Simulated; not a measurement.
The bohrium ion Bh33+, 74 electrons, occupied as [Xe] 4f14 5d(3/2: 4, 5/2: 2). Calculated with a radial shooting solver on a logarithmic mesh with Libxc functionals: Dirac Kohn-Sham, BLYP, spin-unpolarised, spherical densities, finite nucleus; Fermi nuclear charge, rms radius 5.97 fm (estimated from 0.836 A^(1/3) + 0.57 fm).

Spin-orbit splittings of the eigenvalues, e(l+1/2) - e(l-1/2), with zeta = 2 splitting/(2l+1) and mean radii in bohr:

shell	occ.	splitting (eV)	zeta (eV)	<r> j=l-1/2	<r> j=l+1/2
2p	6	8392	5595	0.03454	0.04705
3p	6	2011	1341	0.1073	0.1296
3d	10	363.3	145.3	0.1107	0.1169
4p	6	570.0	380.0	0.2432	0.2837
4d	10	97.28	38.91	0.2751	0.2860
4f	14	28.53	8.151	0.2646	0.2696
5p	6	179.2	119.5	0.4840	0.5483
5d	6	30.00	12.00	0.5652	0.5816

Run time: the calculation behind this took 0.1 s on one thread (processor not recorded).
